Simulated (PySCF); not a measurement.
The same groups moved round the core (styrene trifluoromethyl). Isolated molecules, 0 K electronic values unless said otherwise. One relaxed conformer stands for each flexible species; it need not be the lowest. Strings in code marks are SMILES.

Calculation: PySCF 2.14.0 with PBE-D3(BJ)/def2-TZVP // PBE0-D3(BJ)/def2-SVP. Excitations are Tamm–Dancoff values on a coarser integration grid. The basis has no diffuse functions, so Rydberg states are missing or too high.

```tsv
species	S1 excitation (TDA) (eV)	LUMO (eV)
`c1(ccc(cc1)C=C)C(F)(F)F` (C–C–C–C torsion 179°)	4.46	-2.49
`C=Cc1cccc(C(F)(F)F)c1` (C–C–C–C torsion 180°)	(withheld)	(withheld)
`C=Cc1ccccc1C(F)(F)F` (C–C–C–C torsion 27°)	4.49	-2.31
`FC(F)(F)/C=C/c1ccccc1` (C–C–C–C torsion 180°)	4.42	-2.55
`FC(F)(F)/C=C\c1ccccc1` (C–C–C–C torsion 152°)	4.39	-2.46
```

**Question.** Complete the blanks.

**Answer.** 
- `C=Cc1cccc(C(F)(F)F)c1` (C–C–C–C torsion 180°), S1 excitation (TDA) (eV): 4.40
- `C=Cc1cccc(C(F)(F)F)c1` (C–C–C–C torsion 180°), LUMO (eV): -2.37
